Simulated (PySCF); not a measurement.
C₃H₉Al, singlet, at a GFN2-xTB geometry (such geometries of metal compounds can be far from the true shape); PySCF with MP2/STO-3G.

A correct input:

PySCF was given this input:
```python
from pyscf import gto, scf, mp

mol = gto.M(
    atom='''
Al    0.01377557    0.00536366    0.00111920
C    -1.36712124   -1.42328928   -0.17712821
H    -1.44959113   -1.80169766   -1.20166716
H    -2.36933356   -1.07452599    0.09435791
H    -1.15117922   -2.28740004    0.46050578
C    -0.16027256    1.69622682   -1.04309429
H     0.69676512    1.87264152   -1.70193712
H    -0.23101461    2.58097547   -0.40129179
H    -1.05181885    1.69770984   -1.67955486
C     1.56875030   -0.25747259    1.22286490
H     2.24081454    0.60750024    1.22724421
H     2.17645426   -1.12614197    0.94751257
H     1.26311707   -0.42359105    2.26146089
''',
    basis='sto-3g',
    verbose=4,
)

mf = scf.RHF(mol)
mf.kernel()

pt = mp.MP2(mf)
pt.kernel()
print('E(MP2) = %.10f' % pt.e_tot)
mf.analyze()
```

It converges to -356.71957 Eh.

Edit:
```diff
     basis='sto-3g',
+    max_memory=4,
 )
```

Problem. What does the program do after this edit?

Solution. max_memory was typed in GB, but PySCF reads MB. The program accepts it and gives the same energy as the correct input, -356.71957 Eh, so here the slip does no harm.

Edit:
```diff
-C    -1.36712124   -1.42328928   -0.17712821
+C    -1,36712124   -1.42328928   -0.17712821
```

Problem. What does the program do after this edit?

Solution. A coordinate of atom 2 has a decimal comma. The run doesn't converge: `SCF not converged.`.

Edit:
```diff
     basis='sto-3g',
+    spin=2,
 )
-mf = scf.RHF(mol)
+mf = scf.UHF(mol)
 mf.kernel()
```

Problem. What happens when this is run?

Solution. The spin was typed as 2, another state of the same parity. The run ends without an error, but with the wrong result: -356.39985 Eh against -356.71957 Eh for the correct input (200.6 kcal/mol). Signs: electrons (alpha, beta) 21, 19 in place of 20, 20; <S^2> 2.01 in place of 0.00; MP2 correlation energy -0.1886 Eh in place of -0.1955 Eh.

Edit:
```diff
     basis='sto-3g',
+    charge=1,
 )
```

Problem. Predict the outcome of the edited job.

Solution. The charge was typed as 1. The program stops before any SCF cycle: `RuntimeError: Electron number 39 and spin 0 are not consistent`.
